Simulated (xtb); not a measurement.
C$_{3}$H$_{5}$ (SMILES [CH2]C=C), doublet, at a GFN2-xTB geometry, atoms displaced at random by about 0.06 Å a coordinate; GFN2-xTB run with xtb 6.7.1.

This input is right and runs as meant.

xtb was given this input:
```
$ xtb mol.xyz --gfn 2 --chrg 0 --uhf 1 --opt --json

# file mol.xyz
8

C     -0.69866365     0.54545638    -0.88628339
C      0.03990292    -0.42842936    -0.16239700
C      0.56494939    -0.18444031     1.07765273
H     -1.18300823     0.25098251    -1.82131520
H     -0.88858536     1.36505467    -0.45234383
H      0.30685970    -1.33455639    -0.67524841
H      1.27370187    -0.82145498     1.61146442
H      0.61800557     0.94968114     1.33406071
```

It converges to -8.86966 Eh.

Edit:
```diff
-$ xtb mol.xyz --gfn 2 --chrg 0 --uhf 1 --opt --json
+$ xtb mol.xyz --gfn 2 --chrg 0 --uhf 1 --opt --solvent --json
```

### Question
Predict the outcome of the edited job.

### Answer
An option is misspelt. The program ignores the option; the run is otherwise unchanged.

Edit:
```diff
-$ xtb mol.xyz --gfn 2 --chrg 0 --uhf 1 --opt --json
+$ xtb mol.xyz --gfn 2 --chrg 0 --uhf 1 --opt --cycles 2 --json
```

### Question
Predict the outcome of the edited job.

### Answer
--cycles 2 stops the optimiser early. The run doesn't converge: `*** FAILED TO CONVERGE GEOMETRY OPTIMIZATION IN 2 ITERATIONS ***`.

Edit:
```diff
-$ xtb mol.xyz --gfn 2 --chrg 0 --uhf 1 --opt --json
+$ xtb mol.xyz --gfn 3 --chrg 0 --uhf 1 --opt --json
```

### Question
What does the program do after this edit?

### Answer
--gfn 3 names no method. The program accepts it and gives the same energy as the correct input, -8.86966 Eh, so here the slip does no harm.
